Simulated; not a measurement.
Species: the radium ion Ra66+. Configuration: [Ar] 3d4.

Method: scalar-relativistic Kohn-Sham, BLYP, spin-polarised, spherical densities, finite nucleus; open shells are filled with parallel spins first (spin-orbit coupling, left out, can overturn this in heavy ions); Fermi nuclear charge, rms radius 5.7211 fm; computed with a radial shooting solver on a logarithmic mesh with Libxc functionals.

Energy parts (hartree):
part                       energy
total                 -20350.8247
kinetic                24116.4012
electron-nucleus      -46628.5349
Hartree                 2414.8289
exchange-correlation    -253.5199

Orbitals (lengths in bohr, moments of r in powers of bohr):
orbital  occ.  eigenvalue (hartree)      <r^2>
1s up       1             -4009.267  0.0002962
1s down     1             -4009.254  0.0002962
2s up       1             -881.9612   0.004404
2s down     1             -881.0687   0.004398
2p up       3             -772.1014   0.003838
2p down     3             -771.3522   0.003830
3s up       1             -335.0052    0.02606
3s down     1             -333.9104    0.02613
3p up       3             -303.4748    0.02678
3p down     3             -302.3967    0.02687
3d up       4             -278.1975    0.02138
3d down     0             -276.8393    0.02148

The highest occupied level is 3d up at -7570.1 eV. The density falls to 0.001 e/bohr^3 at r = 0.51 bohr. Spin moment in Bohr magnetons: 4. The electron density at the nucleus is 4.825e+06 e/bohr^3 (large components only).

Cost: the calculation behind this took 0.13 s (wall time) on one thread (processor not recorded).
